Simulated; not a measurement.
A nucleus of charge 87.6 with 86 electrons, configuration [Rn]. All-electron calculation, scalar-relativistic Kohn-Sham, BLYP, spin-polarised, spherical densities, point nucleus. Program: a radial shooting solver on a logarithmic mesh with Libxc functionals.

Normalised radial functions P(r) = r R(r), r in bohr:

r,5d
0.002192,0.0001
0.002531,0.0002
0.002947,0.0003
0.003431,0.0005
0.003962,0.0007
0.004612,0.0011
0.005369,0.0016
0.006201,0.0023
0.007219,0.0035
0.008337,0.0050
0.009706,0.0074
0.0113,0.0109
0.01305,0.0156
0.01519,0.0227
0.01769,0.0326
0.02042,0.0455
0.02378,0.0641
0.02768,0.0888
0.03197,0.1191
0.03722,0.1591
0.04298,0.2046
0.05004,0.2595
0.05825,0.3178
0.06727,0.3702
0.07831,0.4129
0.09117,0.4295
0.1053,0.4078
0.1226,0.3326
0.1416,0.2056
0.1648,0.0180
0.1919,-0.2028
0.2216,-0.4065
0.2579,-0.5664
0.3003,-0.6191
0.3468,-0.5382
0.4037,-0.3109
0.47,0.0298
0.5428,0.3994
0.6319,0.7627
0.7298,1.0163
0.8496,1.1428
0.989,1.1173
1.142,0.9806
1.33,0.7686
1.548,0.5420
1.788,0.3524
2.081,0.2001
2.423,0.1003
2.798,0.0458
3.258,0.0173
3.762,0.0058
4.38,0.0015
5.099,0.0003
5.888,0.0001
6.855,0.0000

5d: eigenvalue -73.648 eV, 2 radial nodes at r = 0.167, 0.464 bohr, <r> = 1.01 bohr, 90 % of the charge inside 1.48 bohr.

Time and hardware: the calculation behind this took 0.4 s on one thread (processor not recorded).
